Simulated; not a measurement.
Results of a calculation; reference values are marked as such.
Er30+, configuration [Ar] 3d10 4s2 4p4 4d2 5s2 (not the ground configuration).

Code: a radial shooting solver on a logarithmic mesh with Libxc functionals. Model: scalar-relativistic Kohn-Sham, Wu-Cohen GGA, spin-polarised, spherical densities, finite nucleus; open shells are filled with parallel spins first (spin-orbit coupling, left out, can overturn this in heavy ions); Fermi nuclear charge, rms radius 5.2516 fm.

Energy parts (Ry):
part                       energy
total                 -25170.1695
kinetic                27371.6999
electron-nucleus      -58409.2401
Hartree                 6329.7685
exchange-correlation    -462.3977

Orbitals (lengths in bohr, moments of r in powers of bohr; <r^-3> diverges for s and p1/2; r(max) is where P^2 peaks; r(90%) holds 90 % of the orbital's charge):
orbital  occ.  eigenvalue (Ry)  r(90%)  <r^-3>      <r^2>   r(max)
1s up       1        -4301.607  0.0369       -  0.0005681  0.01286
1s down     1        -4301.484  0.0369       -  0.0005681  0.01286
2s up       1        -794.0146   0.134       -   0.008826  0.07323
2s down     1        -793.8051   0.134       -   0.008825  0.07323
2p up       3        -712.4670   0.125   14340   0.007175  0.05954
2p down     3        -712.2511   0.125   14340   0.007174  0.05954
3s up       1        -241.6607   0.327       -    0.05696   0.2063
3s down     1        -241.4670   0.327       -    0.05689   0.2063
3p up       3        -216.8138   0.331    3161    0.05701   0.2027
3p down     3        -216.5998   0.331    3162    0.05692   0.2027
3d up       5        -186.1997   0.311   421.1    0.04708   0.1649
3d down     5        -185.9583   0.311   421.3    0.04700   0.1650
4s up       1        -104.9202   0.652       -     0.2386   0.4493
4s down     1        -104.0300   0.653       -     0.2390   0.4488
4p up       3        -95.78590   0.676   951.0     0.2540   0.4616
4p down     1        -94.90780   0.678   949.4     0.2548   0.4613
4d up       2        -84.05778   0.693   121.5     0.2592   0.4581
4d down     0        -83.21175   0.696   121.5     0.2603   0.4576
5s up       1        -57.65577    1.12       -     0.7244   0.8223
5s down     1        -57.38995    1.12       -     0.7305   0.8256

The highest occupied level is 5s down at -780.83 eV. The configuration is held as typed, so some empty levels lie below it. Spin moment in Bohr magnetons: 4. Summed over all electrons, <r^2> = 4.455 bohr^2, which gives a Langevin (diamagnetic) susceptibility term of -3.53 x 10^-6 cm^3/mol.

Timing: the run behind this took 0.25 s (wall time) on one thread (processor not recorded).
